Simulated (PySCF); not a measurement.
Ga2(mu-OMe)2(Cl)4 (C2H6Cl4Ga2O2), SMILES C[O][Ga]([Cl])[Cl].C[O][Ga]([Cl])[Cl] (of the two monomers; the molecule is their bridged dimer), neutral, multiplicity 1. Atoms are numbered in the order given.

```xyz
16

Ga     0.0000     0.0000     1.4586
Ga     0.0000     0.0000    -1.4586
O     -1.1209     0.5292     0.0000
C     -2.0719     1.5860     0.0000
H     -1.9272     2.2136     0.8917
H     -3.0899     1.1698     0.0000
H     -1.9272     2.2136    -0.8917
Cl     0.6152     1.7502     2.5247
Cl    -0.6152    -1.7502     2.5247
O      1.1209    -0.5292     0.0000
C      2.0719    -1.5860     0.0000
H      1.9272    -2.2136    -0.8917
H      1.9272    -2.2136     0.8917
H      3.0899    -1.1698     0.0000
Cl     0.6152     1.7502    -2.5247
Cl    -0.6152    -1.7502    -2.5247
```

Geometry: PBE0-D3(BJ)/def2-SVP. The isomer is the one that the SMILES or the coordinates give; other isomers of the formula were not compared. Other conformers were not sampled.

Calculation: B3LYP/def2-SVP in PySCF.

Symmetry labels are those of the subgroup C2h that the program uses (full group C2h).

Q: List the valence orbital energies around the gap with their symmetry. (Estimate from the structure and the level; the computed values follow.)

A: 
```
orbital  symmetry  energy (eV)
-------  --------  -----------
HOMO−7         Bu        -9.06
HOMO−6         Ag        -9.01
HOMO−5         Bg        -8.92
HOMO−4         Au        -8.88
HOMO−3         Ag        -8.77
HOMO−2         Au        -8.75
HOMO−1         Bg        -8.59
HOMO           Bu        -8.59
LUMO           Ag        -1.32
LUMO+1         Au        -0.28
LUMO+2         Bu        -0.02
LUMO+3         Ag         1.29
```
